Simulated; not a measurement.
The numbers below are computed, except where a source is named.
Valence configurations of the hassium ion Hs+ (all share [Rn]). Level of theory: scalar-relativistic Kohn-Sham, r2SCAN, spin-polarised, spherical densities, finite nucleus; open shells are filled with parallel spins first (spin-orbit coupling, left out, can overturn this in heavy ions); meta-GGA in the generalised Kohn-Sham scheme; Fermi nuclear charge, rms radius 5.97 fm (estimated from 0.836 A^(1/3) + 0.57 fm) (a radial shooting solver on a logarithmic mesh with Libxc functionals). Energies are relative to 5f14 6d5 7s2; eigenvalues in eV for spin up.

| valence | E (eV) | moment (Bohr magnetons) | e(5f) | e(6d) | e(7p) | e(7s) |
|---|---|---|---|---|---|---|
| 5f14 6d5 7s2 | 0.000 | 5 | -53.780 | -15.777 | - | -17.041 |
| 5f14 6d6 7s1 | 2.071 | 5 | -51.866 | -14.497 | - | -16.508 |
| 5f12 6d7 7s2 | 90.803 | 5 | -67.140 | -17.839 | - | -17.488 |
| 5f13 6d7 7s1 | 44.669 | 5 | -58.415 | -15.459 | - | -16.744 |
| 5f10 6d7 7s2 7p2 | 221.20 | 9 | -89.404 | -27.018 | -10.995 | -23.069 |
| 5f14 6d4.5 7s2 7p0.5 | 4.415 | 5 | -55.886 | -17.209 | -8.128 | -18.129 |
| 5f9 6d8 7s2 7p2 | 283.70 | 9 | -96.327 | -28.140 | -11.080 | -23.317 |
| 5f14 6d5 7p2 | 15.772 | 7 | -57.663 | -19.125 | -9.762 | - |
| 5f13.5 6d5 7s2 7p0.5 | 23.967 | 6 | -59.174 | -17.996 | -8.203 | -18.443 |
| 5f12 6d5 7s2 7p2 | 107.63 | 9 | -75.584 | -24.695 | -10.789 | -22.479 |

NIST lists [Rn] 5f14 6d5 7s2 as the ground configuration; this level of theory agrees among the configurations tried. The energies are those of spherical high-spin densities, not of single terms.

Timing: 10 timed runs behind this needed 0.34 to 0.37 s of wall time each (median 0.36 s), on one thread (processor not recorded).
